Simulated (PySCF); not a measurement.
From one molecule to another.

First species: C5H11N.
Atom-mapped SMILES: `[CH3:1][CH2:2][N:3]=[C:4]([CH3:5])[CH3:6]` (hydrogens: H7, H8, H9 on C1; H10, H11 on C2; H12, H13, H14 on C5; H15, H16, H17 on C6)

Second species: trimethyl phosphate, C3H9O4P.
SMILES: `COP(=O)(OC)OC`

Levels: CAM-B3LYP/def2-SVPD for dipole moment, HOMO energy, LUMO energy, HOMO–LUMO gap, static isotropic polarisability and electronic spatial extent ⟨r²⟩ about the centre of nuclear charge; TDDFT CAM-B3LYP/def2-SVPD for lowest singlet excitation; PBE0-D3(BJ)/def2-SVP for rotational constant A and rotational constant C. Geometries: PBE0-D3(BJ)/def2-SVP. Each structure is a single optimised conformer of the isolated species, non-relativistic unless stated. Electronic properties by PySCF.

Dipoles, sizes and rotational constants follow the conformer. The torsions of the flexible species, by atom-mapped SMILES:
- `[CH3:1][CH2:2][N:3]=[C:4]([CH3:5])[CH3:6]`: C1–C2–N3–C4 180°
- `[CH3:1][O:2][P:3](=[O:4])([O:5][CH3:6])[O:7][CH3:8]`: C1–O2–P3–O4 -43°, O2–P3–O5–C6 82°, O2–P3–O7–C8 -171°

Values for the first species:

| Quantity | Value |
| --- | --- |
| Dipole moment | 2.10 D |
| HOMO energy | -8.30 eV |
| LUMO energy | 1.25 eV |
| HOMO–LUMO gap | 9.55 eV |
| Lowest singlet excitation | 5.14 eV |
| Static isotropic polarisability | 72.1 au |
| Electronic spatial extent ⟨r²⟩ about the centre of nuclear charge | 802 bohr² |
| Rotational constant A | 7.208 GHz |
| Rotational constant C | 1.618 GHz |

Q: Estimate the same properties for the second species, and the change in each.

A: 
```tsv
property	first	second	second less first
dipole moment	2.10 D	1.07 D	-1.03 D
HOMO energy	-8.30 eV	-9.98 eV	-1.68 eV
LUMO energy	1.25 eV	1.11 eV	-0.14 eV
HOMO–LUMO gap	9.55 eV	11.09 eV	+1.54 eV
lowest singlet excitation	5.14 eV	8.11 eV	+2.97 eV
static isotropic polarisability	72.1 au	73.2 au	+1.1 au
electronic spatial extent ⟨r²⟩ about the centre of nuclear charge	802 bohr²	1142 bohr²	+340 bohr²
rotational constant A	7.208 GHz	1.846 GHz	-5.362 GHz
rotational constant C	1.618 GHz	1.189 GHz	-0.429 GHz
```

On the first: No computed singlet falls in the visible range (750 to 380 nm, 1.65 to 3.26 eV); S1 lies 1.88 eV above its blue end. In wavenumbers S1 is 41400 cm⁻¹ (1 eV = 8065.54 cm⁻¹).

On the second: The dipole matches unit charges of opposite sign 0.22 Å apart (1 e·Å = 4.8032 D). S1 lies 2.98 eV below the HOMO–LUMO gap.

Wall-clock times with 17 atoms in the input: PBE0-D3(BJ)/def2-SVP geometry optimisation (2 runs), 88 s to 1.8 min each; TDDFT CAM-B3LYP/def2-SVPD (2 runs), 89 s to 1.8 min each. They ran on one thread (processor not recorded). The times give a sense of scale, and aren't a controlled comparison.
